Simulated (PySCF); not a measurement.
Spectra and structures to be paired. Method used: TDDFT PBE0/def2-SVPD, vertical, gas phase, core orbitals frozen in the response in PySCF 2.14.0, density-fitted response routines. Geometries: PBE0-D3(BJ)/def2-SVP; one conformer of each isolated species. Triplets are in the Tamm–Dancoff approximation.

A. `C#CC(=O)OC`
B. `CCB(Cl)Cl`
C. `O=CN1C=CC=C1`
D. `COCBF`
E. `c1(O)ccco1`

Lowest singlet levels (six at most, fewer where fewer were computed) with oscillator strengths:

1. 270 nm (f 0.014); 248 nm (f 0.001); 217 nm (f 0.257); 190 nm (f 0.003); 177 nm (f 0.172); 175 nm (f 0.009); T1 3.41 eV
2. 216 nm (f 0.006); 200 nm (f 0.000); 175 nm (f 0.038); 164 nm (f 0.005); 161 nm (f 0.001); 154 nm (f 0.005); T1 5.54 eV
3. 207 nm (f 0.000); 205 nm (f 0.000); 175 nm (f 0.117); 166 nm (f 0.067); 165 nm (f 0.028); 155 nm (f 0.056); T1 5.56 eV
4. 234 nm (f 0.001); 208 nm (f 0.172); 201 nm (f 0.005); 185 nm (f 0.015); 180 nm (f 0.037); 173 nm (f 0.003); T1 3.91 eV
5. 252 nm (f 0.000); 214 nm (f 0.000); 203 nm (f 0.082); 180 nm (f 0.092); 176 nm (f 0.000); 161 nm (f 0.000); T1 4.46 eV

**Question.** Which spectrum belongs to which structure?

**Answer.** 1 = C, 2 = D, 3 = B, 4 = E, 5 = A.
- A: S1 at 4.92 eV, HOMO→LUMO (98%); Löwdin shares by element: HOMO oxygen 48%, carbon 45% or more; LUMO carbon 63% or more, oxygen 21% or more (atoms not listed hold the other 16%); HOMO -8.38 and LUMO -1.45 eV; point group Cs, 4 of its 6 listed states under f = 0.0005.
- B: S1 at 5.99 eV, HOMO→LUMO (95%); Löwdin shares by element: HOMO chlorine 62%, carbon 13% or more, boron 12%; LUMO boron 45%, chlorine 36%, carbon 12% or more; HOMO -8.97 and LUMO -1.31 eV.
- C: S1 at 4.59 eV, HOMO→LUMO (98%); Löwdin shares by element: HOMO carbon 84% or more (atoms not listed hold the other 16%); LUMO carbon 46% or more, oxygen 23% (atoms not listed hold the other 31%); HOMO -6.88 and LUMO -1.34 eV; point group Cs.
- D: S1 at 5.75 eV, HOMO→LUMO (100%); Löwdin shares by element: HOMO oxygen 59%, carbon 20%, hydrogen 5% or more (atoms not listed hold the other 16%); LUMO boron 50%, fluorine 16%, carbon 14% or more, hydrogen 11% or more; HOMO -7.73 and LUMO -0.74 eV.
- E: S1 at 5.30 eV, HOMO→LUMO (99%); Löwdin shares by element: HOMO carbon 63% or more, oxygen 14% or more (atoms not listed hold the other 22%); LUMO oxygen 50%, hydrogen 22% or more, carbon 16% or more; HOMO -6.05 and LUMO 0.42 eV; point group Cs.

Time and hardware: 5 timed runs behind this (TDDFT PBE0/def2-SVPD; inputs of 10 to 12 atoms) took 25 s to 1.8 min of wall time each (median 81 s), on one thread (processor not recorded).
